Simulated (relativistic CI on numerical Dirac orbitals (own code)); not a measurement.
Lv IV: what numerical and physical settings do to a radial Dirac CI calculation

Reference input:

```
atom Lv  Z=116  charge=3  electrons=113
nucleus A=293  rms_radius_fm=6.1226
hamiltonian dirac-coulomb  breit=on  qed=on  c_scale=1
orbitals kli  potential=per-configuration
slater_scale 1
correlation none
mixing on
grid step=0.0125 r_max=98.4
scf mixing=0.4 start=green max_iterations=150 tolerance=2e-08 node_fill=0.05
configurations
  [Rn] 5f14 6d10 7s2 7p
  [Rn] 5f14 6d10 7s2 7d
  [Rn] 5f14 6d10 7s 7p2
  [Rn] 5f14 6d10 7s2 8s
  [Rn] 5f14 6d10 7s2 7f
end
```

Computed lowest total energy -52048.05040 Ha, first excitation 78487.2 cm⁻¹, 67 SCF steps. Runs with settings changed; * marks those that are bad on purpose (the QED terms keep the true α when c is scaled):

```csv
Changed,Outcome,Lowest level,ΔE (Ha),First excitation (cm⁻¹),SCF steps,Message
Breit term off,converged,7s²7p ²P°1/2,-92.1,79598.0,67,
"SCF tolerance 1e-05, grid step 0.02, start potential previous",converged,7s²7p ²P°1/2,0.000387,78487.2,39,
"end of the grid at 49.2 bohr, node fill of the KLI weights 0.01, QED terms off",converged,7s²7p ²P°1/2,-64.5,78179.3,67,
"end of the grid at 68.88 bohr, SCF mixing 0.2",converged,7s²7p ²P°1/2,-2.6e-09,78487.2,75,
speed of light × 0.2 *,not converged,,,,1,SCF of 1s2 2s2 2p6 3s2 3p6 3d10 4s2 4p6 4d10 4f14 5s2 5p6 5d10 5f14 6s2 6p6 6d10 7s2 7p stopped: an orbital could not be found
SCF tolerance 0.05 *,converged,7s²7p ²P°1/2,0.0608,77656.9,25,
```

With so few configurations and no correlation, terms lie too far apart (by 10 to 50 % near neutrality), their order can be wrong, and levels of other configurations are missing.
